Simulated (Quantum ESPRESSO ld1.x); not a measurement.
Valence configurations of neutral radium (all share [Rn]). All-electron calculation, Dirac Kohn-Sham, LDA (Slater exchange, Perdew-Zunger correlation), spin-unpolarised, spherical densities, point nucleus; open shells fill j = l - 1/2 first. Program: ld1.x of Quantum ESPRESSO 7.5. Order these by energy: 7s2; 5f1 7p1; 7s1.5 7p0.5; 7s1 7p1; 7p2; 5f1 7s1; 6d1 7s1; 5f0.5 7s1.5; 7s0.5 7p1.5; 5f1 7s0.5 7p0.5.

Answer. From the lowest, in eV above it: 7s2 0.000; 7s1.5 7p0.5 1.039; 6d1 7s1 1.876; 5f0.5 7s1.5 2.059; 7s1 7p1 2.104; 7s0.5 7p1.5 3.196; 7p2 4.316; 5f1 7s1 4.593; 5f1 7s0.5 7p0.5 5.812; 5f1 7p1 7.019. NIST lists [Rn] 7s2 as the ground configuration; this level of theory agrees among the configurations tried. The energies are those of spherical spin-averaged densities, not of single terms.

Run times: 10 timed runs behind this took 0.74 to 0.97 s of wall time each (median 0.87 s), on one thread (processor not recorded).
